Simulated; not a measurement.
Reaction (formal exchange of groups at a C–B bond): `FC(F)(F)B(Cl)Cl` + `COB(Cl)Cl` → `FC(F)(F)COB(Cl)Cl` + `ClBCl`

Program: an electronic-structure code. Geometries: PBE0-D4/def2-TZVP. ΔE: electronic, gas phase. CCSD(T)/CBS adds triple-zeta CCSD(T) − MP2 to the extrapolated MP2 energy (def2 sets, frozen cores). This one scheme is used for every species. DFT in def2-TZVPP. B3LYP here is the variant with VWN-RPA as its local correlation; programs differ in this. Each species was taken in one conformer, which may not be the lowest.

`FC(F)(F)B(Cl)Cl`:

Cartesian coordinates in Å:
```
F -0.927 0.194 -1.440
C -0.591 0.382 -0.153
F -0.354 1.693 0.014
F -1.661 0.075 0.585
B 0.722 -0.488 0.215
Cl 2.181 -0.134 -0.633
Cl 0.629 -1.722 1.412
```

`COB(Cl)Cl`:

```xyz
8

C     0.985    0.271    0.542
O    -0.400    0.480    0.329
B    -1.170   -0.193   -0.522
Cl   -2.862    0.250   -0.632
Cl   -0.569   -1.503   -1.539
H     1.155    0.243    1.618
H     1.326   -0.659    0.088
H     1.535    1.111    0.114
```

`FC(F)(F)COB(Cl)Cl`:

```xyz
11

F     2.142   -1.187   -0.843
C     1.353   -0.602    0.064
F     0.743   -1.562    0.763
F     2.127    0.081    0.905
C     0.355    0.290   -0.644
O    -0.480    0.909    0.297
B    -1.755    0.570    0.545
Cl   -2.590    1.435    1.808
Cl   -2.600   -0.675   -0.360
H    -0.204   -0.322   -1.355
H     0.909    1.063   -1.178
```

`ClBCl`:

Z-matrix (Å, degrees):
```
B
Cl 1 1.734
Cl 1 1.734 2 120.7
H 1 1.187 2 119.7 3 180.0
```

```tsv
level	ΔE (kcal/mol)
B3LYP	0.0
HF/def2-QZVPP	-4.2
```

(1) What does CCSD(T)/CBS give? (An estimate is asked.)

Largest T1 diagnostic among the species: 0.013.

## Answers

(1) Computed: -1.5 kcal/mol. The listed levels differ from it by 1.5, -2.7 kcal/mol.

Leaving LDA and LC-ωPBE aside and taking each functional with its dispersion term where it has one, the values, not all of them listed here, spread over 3.5 kcal/mol, from PBE-QIDH to BLYP-D4. LDA lies −1.4 kcal/mol from PBE without D4. From r2SCAN to r2SCAN0 (25 % exact exchange), in def2-TZVPP and without D4, ΔE moves by −1.1 kcal/mol.

CCSD(T)/CBS has its own doubt, a few kJ/mol and more with outer-core shells, so smaller differences from it don't rank the levels.

Wall-clock times of runs on species here (4 to 11 atoms): BLYP-D4/def2-TZVPP single point (4 runs), 0.85 to 11 s each on 2 to 4 threads, plus one NVIDIA H100 GPU for one of the runs; PBE0-D4/def2-TZVPP single point (4 runs), 1.1 to 12 s each on 2 to 4 threads, plus one NVIDIA H100 GPU for one of the runs; PBE0-D4/def2-TZVP relaxation (4 runs), 8 to 46 s each on 2 to 4 threads, plus one NVIDIA H100 GPU for one of the runs; PBE0-D4/def2-TZVP vibrational analysis (4 runs), 13 s to 2.5 min each on 2 to 4 threads, plus one NVIDIA H100 GPU for one of the runs. They ran on AMD EPYC 7R13 or Arm Neoverse V1 (where recorded). Some hosts and some GPUs were shared, so the times are rough. The program was a development build.
